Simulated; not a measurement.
The gradient vanishes at this geometry of Na(OH).

```xyz
3

Na    -1.3564    -0.7733    -1.0498
O      0.6073    -0.0926     0.4538
H      0.7491     0.8659     0.5961
```
Charge 0, spin multiplicity 3.

Is this stationary point a minimum or a saddle point for frozen-core CCSD(T)/def2-TZVP, unrestricted as run? Give the evidence from the Hessian.

Minimum. Modes (cm⁻¹): 131, 238, 3652. At this level the state lies 298.0 kJ/mol above the end found at multiplicity 1. At this point <S²> of the reference = 2.01. Frozen core orbitals: 2, fewer than the noble-gas cores hold.
